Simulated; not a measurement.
`FCO[SiH2]BCl` + `[SiH3][SeH]` → `[SiH3][Se]BCl` + `FCO[SiH3]`  (cleavage of the B–Si bond)

Computed with an electronic-structure code on PBE0-D4/def2-TZVP structures; ΔE is electronic, products minus reactants. CCSD(T)/CBS is the MP2 limit (def2-TZVPP, def2-QZVPP) plus CCSD(T) − MP2 in def2-TZVPP, frozen cores. DFT in def2-TZVPP. B3LYP here is the variant with VWN-RPA as its local correlation; programs differ in this. For Se outer-core shells are correlated without core-valence functions, which leaves a few kJ/mol of doubt a bond. Scalar relativity is left out up to krypton. Each species was taken in one conformer, which may not be the lowest.

| level | ΔE (kJ/mol) |
| --- | --- |
| PBE-D4 | -91.9 |
| B3LYP-D4 | -93.0 |
| CCSD(T)/def2-TZVPP | -96.7 |
| CCSD/CBS(def2) | -94.5 |

(1) What does CCSD(T)/CBS give? (Best estimate.)

Largest T1 diagnostic among the species: 0.013.

Results:

(1) The program gave: -97.1 kJ/mol. The listed levels differ from it by 5.2, 4.1, 0.4, 2.6 kJ/mol.

In def2-TZVPP, CCSD(T) changes the Hartree–Fock value by −6.8 kJ/mol (the triples alone add −2.6 kJ/mol) and MP2 changes it by −19.2 kJ/mol.

CCSD(T)/CBS has its own doubt, a few kJ/mol and more with outer-core shells, so smaller differences from it don't rank the levels.

Wall times of runs on species here (6 to 11 atoms): PBE-D4/def2-TZVPP single point (4 runs), 1.1 to 2.9 s each; CCSD(T)/def2-TZVPP single point (4 runs), 10 s to 3.1 min each. They ran on 2 to 4 threads of various Arm Neoverse and Intel Xeon processors (where recorded). Some hosts were shared with other jobs. The program was a development build.
